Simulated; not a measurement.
Reactions of `CC[CH2][SnH3]`.

Program: an electronic-structure code. Geometries: PBE0-D4/def2-TZVP. ΔE: electronic, gas phase. CBS: MP2 limit from def2 TZ/QZ plus the TZ coupled-cluster correction, frozen cores. This one scheme is used for every species. Functionals use def2-TZVPP. B3LYP here is the variant with VWN-RPA as its local correlation; programs differ in this. Elements past krypton have def2 core potentials. For Se, Sn outer-core shells are correlated without core-valence functions, which leaves a few kJ/mol of doubt a bond. Scalar relativity is left out up to krypton. Each species was taken in one conformer, which may not be the lowest.

```json
{"reaction": "`CC[CH2][SnH3]` + `C=N` → `N=[CH][SnH3]` + propane", "CCSD(T)/CBS(def2) (kJ/mol)": "7"}
{"reaction": "`CC[CH2][SnH3]` + `B[SeH]` → `B[Se]CC` + `[CH3][SnH3]`", "CCSD(T)/CBS(def2) (kJ/mol)": "?"}
{"reaction": "`CC[CH2][SnH3]` + `C=[C]1[CH2][AlH]1` → `[SnH3]/[CH]=[C]1\\[CH2][AlH]1` + propane", "CCSD(T)/CBS(def2) (kJ/mol)": "-16"}
{"reaction": "`CC[CH2][SnH3]` + `N=CC(N)=O` → `N=[CH][SnH3]` + `CCCC(N)=O`", "CCSD(T)/CBS(def2) (kJ/mol)": "29"}
{"reaction": "`CC[CH2][SnH3]` + `[CH3][AlH2]` → `[CH3][AlH][SnH3]` + propane", "CCSD(T)/CBS(def2) (kJ/mol)": "-71"}
{"reaction": "`CC[CH2][SnH3]` + `[NH2][Al]([OH])[OH]` → `C[NH][Al]([OH])[OH]` + `C[CH2][SnH3]`", "CCSD(T)/CBS(def2) (kJ/mol)": "49"}
{"reaction": "`CC[CH2][SnH3]` + HCl → `CCCl` + `[CH3][SnH3]`", "CCSD(T)/CBS(def2) (kJ/mol)": "?"}
```

Fill in the missing values. (Estimate.)

The program gave: `CC[CH2][SnH3]` + `B[SeH]` → `B[Se]CC` + `[CH3][SnH3]`: -13.3 kJ/mol; `CC[CH2][SnH3]` + HCl → `CCCl` + `[CH3][SnH3]`: +8.5 kJ/mol.

Largest T1 diagnostic: 0.015, for `N=CC(N)=O`.

Wall times of runs on species here (2 to 15 atoms): PBE0-D4/def2-TZVPP single point (18 runs), 0.2 to 4.9 s each on 2 to 4 threads, plus one NVIDIA H100 GPU for one of the runs; PBE0-D4/def2-TZVP vibrational analysis (14 runs), 1.5 s to 2.6 min each on 2 to 4 threads, plus one NVIDIA H100 GPU for one of the runs. They ran on various AMD EPYC and Arm Neoverse processors (where recorded). Some hosts and some GPUs were shared, and the program was a development build.
